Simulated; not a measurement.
Reactions of CH$_{6}$AlFSi (`F[CH]([AlH2])[SiH3]`).

Computed with an electronic-structure code on PBE0-D4/def2-TZVP structures; ΔE is electronic, products minus reactants. CCSD(T)/CBS is the MP2 limit (def2-TZVPP, def2-QZVPP) plus CCSD(T) − MP2 in def2-TZVPP, frozen cores. This one scheme is used for every species. DFT in def2-TZVPP. B3LYP here is the variant with VWN-RPA as its local correlation; programs differ in this. For Br outer-core shells are correlated without core-valence functions, which leaves a few kJ/mol of doubt a bond. Scalar relativity is left out up to krypton. Each species was taken in one conformer, which may not be the lowest. Close contacts that the SMILES don't draw, and that count in the energies: Al···F 1.96 Å in `F[CH](F)[AlH2]`.

```json
{"reaction": "`F[CH]([AlH2])[SiH3]` + `[CH3][Al]([F])[BH]O` → `[CH3][Al]([SiH3])[BH]O` + `F[CH](F)[AlH2]`", "CCSD/CBS(def2) (kcal/mol)": "59.9", "ωB97M-V (kcal/mol)": "57.4", "B3LYP-D4 (kcal/mol)": "57.5", "PBE0-D4 (kcal/mol)": "54.2", "CCSD(T)/CBS(def2) (kcal/mol)": "58.4"}
{"reaction": "`F[CH]([AlH2])[SiH3]` + `C1O[SiH2][SiH2]1` → `[AlH2][CH]1O[SiH2][SiH2]1` + `FC[SiH3]`", "CCSD/CBS(def2) (kcal/mol)": "-1.7", "ωB97M-V (kcal/mol)": "-1.5", "B3LYP-D4 (kcal/mol)": "-1.8", "PBE0-D4 (kcal/mol)": "-1.9", "CCSD(T)/CBS(def2) (kcal/mol)": "-2.0"}
{"reaction": "`F[CH]([AlH2])[SiH3]` + NH₃ → `[NH2][AlH2]` + `FC[SiH3]`", "CCSD/CBS(def2) (kcal/mol)": "-26.7", "ωB97M-V (kcal/mol)": "-25.9", "B3LYP-D4 (kcal/mol)": "-26.2", "PBE0-D4 (kcal/mol)": "-24.9", "CCSD(T)/CBS(def2) (kcal/mol)": "-26.1"}
{"reaction": "`F[CH]([AlH2])[SiH3]` + `N=C([SiH3])S` → `N=C([SiH3])S[SiH3]` + `F[CH2][AlH2]`", "CCSD/CBS(def2) (kcal/mol)": "-13.3", "ωB97M-V (kcal/mol)": "-12.9", "B3LYP-D4 (kcal/mol)": "-13.3", "PBE0-D4 (kcal/mol)": "-13.7", "CCSD(T)/CBS(def2) (kcal/mol)": "-13.5"}
{"reaction": "`F[CH]([AlH2])[SiH3]` + `OC(O)=S` → `OC(=S)O[SiH3]` + `F[CH2][AlH2]`", "CCSD/CBS(def2) (kcal/mol)": "-25.0", "ωB97M-V (kcal/mol)": "-23.9", "B3LYP-D4 (kcal/mol)": "-24.2", "PBE0-D4 (kcal/mol)": "-22.3", "CCSD(T)/CBS(def2) (kcal/mol)": "-24.6"}
{"reaction": "`F[CH]([AlH2])[SiH3]` + HBr → `[AlH2][Br]` + `FC[SiH3]`", "CCSD/CBS(def2) (kcal/mol)": "-43.8", "ωB97M-V (kcal/mol)": "-42.2", "B3LYP-D4 (kcal/mol)": "-41.7", "PBE0-D4 (kcal/mol)": "-42.1", "CCSD(T)/CBS(def2) (kcal/mol)": "-43.0"}
{"reaction": "`F[CH]([AlH2])[SiH3]` + `CC(O)O[SiH3]` → `OC([SiH3])O[SiH3]` + `C[CH](F)[AlH2]`", "CCSD/CBS(def2) (kcal/mol)": "7.6", "ωB97M-V (kcal/mol)": "7.2", "B3LYP-D4 (kcal/mol)": "6.6", "PBE0-D4 (kcal/mol)": "7.4", "CCSD(T)/CBS(def2) (kcal/mol)": "7.5"}
{"reaction": "`F[CH]([AlH2])[SiH3]` + H₂ → `F[CH2][AlH2]` + SiH₄", "CCSD/CBS(def2) (kcal/mol)": "-7.8", "ωB97M-V (kcal/mol)": "-6.6", "B3LYP-D4 (kcal/mol)": "-6.9", "PBE0-D4 (kcal/mol)": "-6.5", "CCSD(T)/CBS(def2) (kcal/mol)": "-6.5"}
{"reaction": "`F[CH]([AlH2])[SiH3]` + `FBN[SiH3]` → `FBN([SiH3])[SiH3]` + `F[CH2][AlH2]`", "CCSD/CBS(def2) (kcal/mol)": "-13.0", "ωB97M-V (kcal/mol)": "-12.2", "B3LYP-D4 (kcal/mol)": "-12.0", "PBE0-D4 (kcal/mol)": "-11.1", "CCSD(T)/CBS(def2) (kcal/mol)": "-12.8"}
{"reaction": "`F[CH]([AlH2])[SiH3]` + `NCN[SiH3]` → `F[CH]([SiH3])[AlH][SiH3]` + `NCN`", "CCSD/CBS(def2) (kcal/mol)": "9.2", "ωB97M-V (kcal/mol)": "9.9", "B3LYP-D4 (kcal/mol)": "8.8", "PBE0-D4 (kcal/mol)": "5.3", "CCSD(T)/CBS(def2) (kcal/mol)": "8.6"}
```

Largest T1 diagnostic: 0.016, for `OC(O)=S`.

Wall-clock times of runs on species here (2 to 13 atoms): PBE0-D4/def2-TZVPP single point (26 runs), 0.05 to 7 s each; B97M-V/def2-TZVPP single point (19 runs), 0.15 to 16 s each; wB97M-V/def2-TZVPP single point (26 runs), 0.15 to 20 s each; MP2/def2-QZVPP single point (20 runs), 7 to 54 s each; PBE0-D4/def2-TZVP relaxation (26 runs), 0.15 s to 3.3 min each; PBE0-D4/def2-TZVP vibrational analysis (19 runs), 0.15 s to 4.4 min each. They ran on 2 to 4 threads of various AMD EPYC, Arm Neoverse and Intel Xeon processors (where recorded). Some hosts were shared, so the times are rough. The program was a development build.
